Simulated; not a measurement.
**Worked example: C4H8BF + C3H6F2O → C3H5BF2 + C4H9FO**

Gas-phase species: C4H8BF `C=CCB(C)F`, singlet; C3H6F2O `FCCOCF`, singlet; C3H5BF2 `C=CCB(F)F`, singlet; C4H9FO `CCCOCF`, singlet. The partners trade CH3 for F: B–CH3 and C–F bonds give way to B–F and C–CH3.

Shapes, held fixed at every level: PBE0-D4/def2-TZVP. Flexible molecules stand in one conformer, not always the lowest. Programs: an electronic-structure code. The zero-point and thermal change to 298 K, harmonic and unscaled (PBE0-D4/def2-TZVP), is +3.6 kJ/mol.

At CCSD(T)/CBS estimate; 1 Eh = 2625.50 kJ/mol:

| species | energy (Eh) |
| --- | --- |
| C4H8BF | -281.668541 |
| C3H6F2O | -392.501268 |
| C3H5BF2 | -341.659081 |
| C4H9FO | -332.583730 |

Question: Work out ΔH(298 K) of the reaction at this level.

Answer: 
1. Products less reactants: (-341.659081) + (-332.583730) − [(-281.668541) + (-392.501268)] = -0.073002 Eh = -191.7 kJ/mol.
2. With the thermal change: -191.7 + (+3.6) = -188.1 kJ/mol.

Other levels give -206.7 (MP2/def2-SVP) to -179.8 kJ/mol (PBE0-D4/def2-TZVPP). No measured value is set beside it here. The CBS estimate extrapolates MP2 from def2-TZVPP and def2-QZVPP and adds CCSD(T) − MP2 in the triple-zeta set, cores frozen.

Timing: 36 timed runs behind this (inputs of 11 to 15 atoms) took 0.75 s to 23 min of wall time each (median 7 s), on 4 threads of various AMD EPYC, Arm Neoverse and Intel Xeon processors. The hosts were shared with other jobs. The program was a development build.
